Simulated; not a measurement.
Consider the formal exchange of groups at a Ge–Cl bond: `C[O][GeH]([Cl])[SeH]` + CH₄ → `C[O][GeH]([CH3])[SeH]` + HCl.

Gas-phase electronic energies from the program, PBE0-D4/def2-TZVP geometries. CCSD(T)/CBS is the MP2 limit (def2-TZVPP, def2-QZVPP) plus CCSD(T) − MP2 in def2-TZVPP, frozen cores. This one scheme is used for every species. DFT in def2-TZVPP. B3LYP here is the variant with VWN-RPA as its local correlation; programs differ in this. For Ge, Se outer-core shells are correlated without core-valence functions, which leaves a few kJ/mol of doubt a bond. Scalar relativity is left out up to krypton. One conformer a species, not always the lowest.

```
             level  ΔE (kJ/mol)  difference from CCSD(T)/CBS
            PBE-D4         93.6                          5.5
         r2SCAN-D4         97.5                          9.4
           PBE0-D4         93.2                          5.1
          B3LYP-D4         97.3                          9.2
           ωB97M-V         93.3                          5.2
            B2PLYP         95.7                          7.6
     HF/def2-TZVPP        103.3                         15.2
    MP2/def2-TZVPP         89.6                          1.5
SCS-MP2/def2-TZVPP         90.9                          2.8
   CCSD/def2-TZVPP         86.4                         -1.7
CCSD(T)/def2-TZVPP         86.4                         -1.7
    MP2/def2-QZVPP         90.6                          2.5
SCS-MP2/def2-QZVPP         92.0                          3.9
      HF/CBS(def2)        103.4                         15.3
     MP2/CBS(def2)         91.3                          3.2
    CCSD/CBS(def2)         88.1                          0.0
       CCSD(T)/CBS         88.1                            0
```

Largest T1 diagnostic among the species: 0.011.

In def2-TZVPP, CCSD(T) changes the Hartree–Fock value by −16.9 kJ/mol (the triples alone add −0.0 kJ/mol) and MP2 changes it by −13.7 kJ/mol.

CCSD(T)/CBS has its own doubt, a few kJ/mol and more with outer-core shells, so smaller differences from it don't rank the levels.

Wall times of runs on species here (2 to 13 atoms): B97M-V/def2-TZVPP single point (2 runs), 0.7 to 1 s each on 2 threads; PBE-D4/def2-TZVPP single point (4 runs), 0.25 to 12 s each on 2 threads, plus one NVIDIA H100 GPU for one of the runs; wB97M-V/def2-TZVPP single point (4 runs), 0.8 to 25 s each on 2 threads, plus one NVIDIA H100 GPU for one of the runs; PBE0-D4/def2-TZVP relaxation (4 runs), 0.65 s to 2 min each on 2 threads, plus one NVIDIA H100 GPU for 2 of the runs. The processor was AMD EPYC 7R13 (where recorded). Some hosts and some GPUs were shared, and the program was a development build.
